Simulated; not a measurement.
The nuclear charge of the nobelium ion No+ is varied continuously with 101 electrons held in [Rn] 5f14 7s1. All-electron calculation, Dirac Kohn-Sham, BLYP, spin-unpolarised, spherical densities, finite nucleus; Fermi nuclear charge, rms radius 5.9 fm (estimated from 0.836 A^(1/3) + 0.57 fm). Program: a radial shooting solver on a logarithmic mesh with Libxc functionals. By the Hellmann-Feynman theorem dE/dZ = E(electron-nucleus)/Z, the electronic potential at the nucleus (averaged over a nucleus of fixed radius).

\begin{tabular}{lrrrrr}
Z & E (hartree) & E(electron-nucleus)/Z (hartree) & HOMO & e(HOMO) (eV) & <r> HOMO (bohr) \\ \hline
101.1 & -35906.5248 & -941.111 & 5f7/2 & -0.664 & 1.204 \\
101.2 & -36000.7273 & -942.939 & 5f7/2 & -1.643 & 1.182 \\
101.3 & -36095.1127 & -944.769 & 5f7/2 & -2.700 & 1.164 \\
101.4 & -36189.6812 & -946.601 & 5f7/2 & -3.818 & 1.149 \\
101.5 & -36284.4329 & -948.435 & 5f7/2 & -4.986 & 1.136 \\
101.6 & -36379.3682 & -950.272 & 5f7/2 & -6.198 & 1.124 \\
101.7 & -36474.4874 & -952.111 & 5f7/2 & -7.451 & 1.113 \\
101.8 & -36569.7905 & -953.953 & 7s1/2 & -8.354 & 3.520 \\
101.9 & -36665.2781 & -955.798 & 7s1/2 & -9.103 & 3.464 \\
102 & -36760.9503 & -957.647 & 7s1/2 & -9.868 & 3.410 \\
102.1 & -36856.8076 & -959.498 & 7s1/2 & -10.649 & 3.360 \\
102.2 & -36952.8501 & -961.353 & 7s1/2 & -11.446 & 3.312 \\
102.3 & -37049.0782 & -963.211 & 7s1/2 & -12.258 & 3.266 \\
102.4 & -37145.4924 & -965.072 & 7s1/2 & -13.085 & 3.222 \\
102.5 & -37242.0928 & -966.937 & 7s1/2 & -13.926 & 3.180 \\
102.6 & -37338.8799 & -968.805 & 7s1/2 & -14.781 & 3.140 \\
102.7 & -37435.8539 & -970.677 & 7s1/2 & -15.649 & 3.102 \\
102.8 & -37533.0153 & -972.552 & 7s1/2 & -16.531 & 3.066 \\
102.9 & -37630.3645 & -974.431 & 7s1/2 & -17.426 & 3.030 \\
103 & -37727.9017 & -976.313 & 7s1/2 & -18.334 & 2.996 \\
\end{tabular}

The central difference of E at Z = 102 is -957.647 hartree, to compare with the third column; the second derivative is -18.5 hartree. No converged solution with all levels bound was reached at Z = 101.

Cost: 21 timed runs behind this (1 unconverged or failed) lasted 0.15 to 0.85 s of wall time each (median 0.16 s), on one thread (processor not recorded).
